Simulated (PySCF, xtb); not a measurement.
C4H10Si2, SMILES C(=C\[SiH2]C=C)/[SiH3]. The values are those of a single conformer.

Harmonic wavenumbers (cm⁻¹) from GFN2-xTB in xtb at its own minimum, in rising order: 28, 37, 72, 93, 162, 202, 260, 304, 455, 492, 515, 536, 579, 672, 693, 722, 757, 775, 786, 792, 795, 807, 919, 1008, 1029, 1029, 1188, 1275, 1307, 1423, 1629, 1670, 2203, 2214, 2234, 2243, 2259, 3004, 3006, 3017, 3067, 3098.

Q: What does PBE-D3(BJ)/def2-SVP run with PySCF 2.14.0 give at its own minimum? (The exact figures need the calculation; the answer reports its results.)

A: 46, 58, 100, 132, 158, 228, 240, 289, 477, 519, 570, 603, 657, 717, 725, 764, 797, 822, 886, 897, 901, 916, 943, 979, 1004, 1008, 1140, 1229, 1252, 1370, 1585, 1619, 2141, 2150, 2152, 2154, 2170, 3033, 3039, 3046, 3064, 3139. Paired by order, the mean absolute difference is 47 cm⁻¹ and the zero-point energies are 70.6 and 71.1 kcal/mol.
